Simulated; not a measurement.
Reaction (substitution at a C–C bond): `C/C(O)=C(\C)Cl` + `C[SiH2]SS` → `C[SiH2]SSC` + `C/C(O)=C/Cl`

Calculated with an electronic-structure code (gas phase, PBE0-D4/def2-TZVP geometries, no zero-point term in ΔE). CCSD(T)/CBS is the MP2 limit (def2-TZVPP, def2-QZVPP) plus CCSD(T) − MP2 in def2-TZVPP, frozen cores. Double bonds are as drawn, so ΔE can hold a change between cis and trans. Functionals use def2-TZVPP. One conformer a species, not always the lowest.

| level | ΔE (kcal/mol) |
| --- | --- |
| PBE | 0.4 |
| HF/def2-TZVPP | 0.3 |

(1) What does CCSD(T)/CBS give? (Estimate.)

Largest T1 diagnostic among the species: 0.012.

## Answers

(1) Computed: +1.0 kcal/mol. The listed levels differ from it by -0.6, -0.7 kcal/mol.

In def2-TZVPP, CCSD(T) changes the Hartree–Fock value by +1.1 kcal/mol (the triples alone add −0.1 kcal/mol) and MP2 changes it by +0.9 kcal/mol.

CCSD(T)/CBS has its own doubt, a few kJ/mol and more with outer-core shells, so smaller differences from it don't rank the levels.

Wall times of runs on species here: PBE0-D4/def2-TZVP vibrational analysis (3 runs), 88 s to 3.6 min each. They ran on 2 to 4 threads of various AMD EPYC, Arm Neoverse and Intel Xeon processors, plus one NVIDIA H100 GPU for one of the runs. Shared hosts and GPUs; development build.
